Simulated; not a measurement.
Results of a calculation; reference values are marked as such.
Problem. The mean radii <r> (bohr) of the occupied orbitals of an atom or ion are listed with their occupations. Level of theory: scalar-relativistic Kohn-Sham, PBEsol, spin-polarised, spherical densities, finite nucleus; Fermi nuclear charge, rms radius of each element as measured or else 0.836 A^(1/3) + 0.57 fm (a radial shooting solver on a logarithmic mesh with Libxc functionals).

orbital  occ.      <r>
1s up       1  0.01411
1s down     1  0.01411
2s up       1  0.05921
2s down     1  0.05920
2p up       3  0.05482
2p down     3  0.05482
3s up       1   0.1511
3s down     1   0.1510
3p up       3   0.1541
3p down     3   0.1540
3d up       5   0.1394
3d down     5   0.1394
4s up       1   0.3035
4s down     1   0.3035
4p up       3   0.3167
4p down     3   0.3168
4d up       2   0.3139

Name the element and its charge. Open shells, if any, are filled with parallel spins first.

Solution. Z = 90, thorium, charge +52: Th52+ in [Kr] 4d2. The 1s radius gives Z: for a bare nucleus <r> = (2 gamma + 1)/(2Z) with gamma = sqrt(1 - (Z/c)^2), 0.01393 bohr for Z = 90, and screening makes it slightly larger (0.01411 here). The occupations add up to 38, and the charge is Z minus that.

The calculation behind this took 0.17 s on one thread (processor not recorded).
